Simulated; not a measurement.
These are frozen-core CCSD(T)/cc-pVTZ // PBE-D3(BJ)/def2-TZVP run with values and carry that method's errors. The geometry is that of the parent before the electron was removed.

Input:
```yaml
crystal:
  periodic: [false, false, false]
  atoms:
    - { symbol: C, position_ang: [1.472949, -0.000462, -0.148856] }
    - { symbol: C, position_ang: [0.146851, 0.000005, -0.014761] }
    - { symbol: C, position_ang: [-1.114175, 0.642227, 0.275294] }
    - { symbol: C, position_ang: [-1.146848, -0.641975, -0.045767] }
    - { symbol: H, position_ang: [2.006266, -0.90711, -0.431774] }
    - { symbol: H, position_ang: [2.05234, 0.906113, 0.021234] }
    - { symbol: H, position_ang: [-1.668213, 1.532799, 0.55598] }
    - { symbol: H, position_ang: [-1.746111, -1.532453, -0.209297] }
basis:
  gaussian: { orbitals: cc-pVTZ }
correlation:
  method: ccsd_t
total_charge: 1
magnetization:
  spin_polarized: true
  initial_magnetization: 1
```

Output:

```
WARN dft: RAYON_NUM_THREADS=2 ignored (pool sized by the plan → 2); use --threads N
Functional definition: HF
997 factors; integrals over basis functions are off by at most 1.1e-3 eV
mean field evaluation 1: about -4173.0008 eV, gradient 2.4e1 eV
mean field evaluation 2: about -4173.0068 eV, gradient 2.4e1 eV
mean field evaluation 4: about -4176.2820 eV, gradient 2.7e0 eV
mean field evaluation 8: about -4176.3617 eV, gradient 2.6e-1 eV
mean field evaluation 16: about -4176.3407 eV, gradient 1.1e0 eV
mean field -4176.36339752 eV, -153.4785240180 hartree, gradient 6.9e-6 eV, S^2 0.772351; 0 other end points of the search recorded, 0 dependent functions left out
4 core orbitals not correlated
reference -4176.36339752 eV, -153.4785240180 hartree; 10, 9 occupied and 162, 163 virtual orbitals, 997 factors
second order -15.33505035 eV of doubles, -0.00000000 eV of singles
cycle   1  -15.67054920 eV  change   -3.4e-1 eV  update   8.3e-2
cycle   2  -16.08382761 eV  change   -4.1e-1 eV  update   2.5e-2
cycle   3  -16.16307952 eV  change   -7.9e-2 eV  update   1.3e-2
cycle   4  -16.16144076 eV  change    1.6e-3 eV  update   4.9e-3
cycle   5  -16.16203359 eV  change   -5.9e-4 eV  update   2.6e-3
cycle   6  -16.16235994 eV  change   -3.3e-4 eV  update   1.0e-3
cycle   7  -16.16231124 eV  change    4.9e-5 eV  update   4.5e-4
cycle   8  -16.16241313 eV  change   -1.0e-4 eV  update   2.0e-4
cycle   9  -16.16240073 eV  change    1.2e-5 eV  update   8.2e-5
cycle  10  -16.16238556 eV  change    1.5e-5 eV  update   2.7e-5
cycle  11  -16.16240807 eV  change   -2.3e-5 eV  update   1.0e-5
perturbative correction -0.77669036 eV, -0.0285428443 hartree
Total energy: -4193.30249595 eV, -154.1010244037 hartree
```

Cost: about 3 core-minutes (a rough figure).
